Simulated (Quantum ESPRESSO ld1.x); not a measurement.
The numbers below are computed, except where a source is named.
All-electron atom: the lead ion Pb8+ in [Xe] 4f14 5d4 6s2 (not the ground configuration). Code: ld1.x of Quantum ESPRESSO 7.5. Model: scalar-relativistic Kohn-Sham, LDA (Slater exchange, VWN5 correlation), spin-polarised, spherical densities, point nucleus; open shells are filled with parallel spins first.

Normalised radial functions P(r) = r R(r), r in bohr:

r	5d down	6s up
0.001097	0.0000	0.0536
0.001691	0.0001	0.0714
0.002625	0.0002	0.0923
0.004043	0.0005	0.1120
0.006278	0.0018	0.1227
0.009748	0.0055	0.1081
0.01501	0.0165	0.0497
0.02331	0.0470	-0.0612
0.03591	0.1177	-0.1715
0.05576	0.2496	-0.1499
0.08589	0.3857	0.0889
0.1334	0.3121	0.2649
0.2071	-0.1696	-0.0809
0.319	-0.5831	-0.3662
0.4952	-0.0993	0.2473
0.7628	0.8570	0.4837
1.184	1.0196	-0.5343
1.824	0.4317	-0.9037
2.833	0.0537	-0.2715
4.399	0.0011	-0.0134

5d down (empty): eigenvalue -138.09 eV, 2 radial nodes at r = 0.183, 0.518 bohr, <r> = 1.12 bohr, 90 % of the charge inside 1.63 bohr. 6s up: eigenvalue -109.06 eV, 5 radial nodes at r = 0.0187, 0.0753, 0.194, 0.433, 0.968 bohr, <r> = 1.69 bohr, 90 % of the charge inside 2.36 bohr.

The run behind this needed 1.3 s of wall time on one thread (processor not recorded).
